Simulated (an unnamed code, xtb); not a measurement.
One start relaxed at several levels (xtb for GFN2-xTB, else the unnamed code in def2-TZVP; the unnamed code runs restricted): H12Si5, drawn as [SiH3][Si]([SiH3])([SiH3])[SiH3].

```xyz
17

Si     0.4993     1.1903     1.8184
Si    -0.3178     1.3765    -1.7253
Si    -1.8604    -1.1733     0.3674
Si     1.6790    -1.3935    -0.4604
Si     0.0000     0.0000     0.0000
H      1.7262     1.9613     1.5702
H     -0.6108     2.1068     2.1167
H      0.7077     0.2777     2.9520
H     -1.4255     2.2924    -1.4160
H     -0.6466     0.5863    -2.9207
H      0.9115     2.1470    -1.9625
H     -2.1843    -1.9556    -0.8345
H     -2.9632    -0.2494     0.6702
H     -1.6447    -2.0786     1.5055
H      2.9021    -0.6145    -0.7015
H      1.8836    -2.2982     0.6803
H      1.3440    -2.1752    -1.6597
```
Charge 0, spin multiplicity 1.

Bonds are judged by distance (1.2 times the sum of covalent radii, 1.32 for bridging hydrogen, 1.5 where pieces are held stiffly; atoms across a flat four-ring of two O, N, S or halogen bridges, and doubly bridged s-block atoms, are not joined).

| level | first stationary point | lowering from it (kcal/mol) | final structure | point group | Si–Si bonds (Å) | Si–H bonds (Å) | lowest mode (cm⁻¹) | rough cost (core-s, shared machine) |
|---|---|---|---|---|---|---|---|---|
| GFN2-xTB | minimum | 0.0 | same bonds | Td | 2.344 | 1.465 | 41 | - |
| PBE | minimum | 0.0 | same bonds | Td | 2.351 | 1.497 | 66 | 700 |
| B3LYP (VWN5) | minimum | 0.0 | same bonds | Td | 2.356 | 1.484 | 65 | 2000 |

GFN2-xTB: Another start of this set ends 0.83 kcal/mol lower at this level ([SiH3][SiH2][SiH2][SiH2][SiH3]; C1).
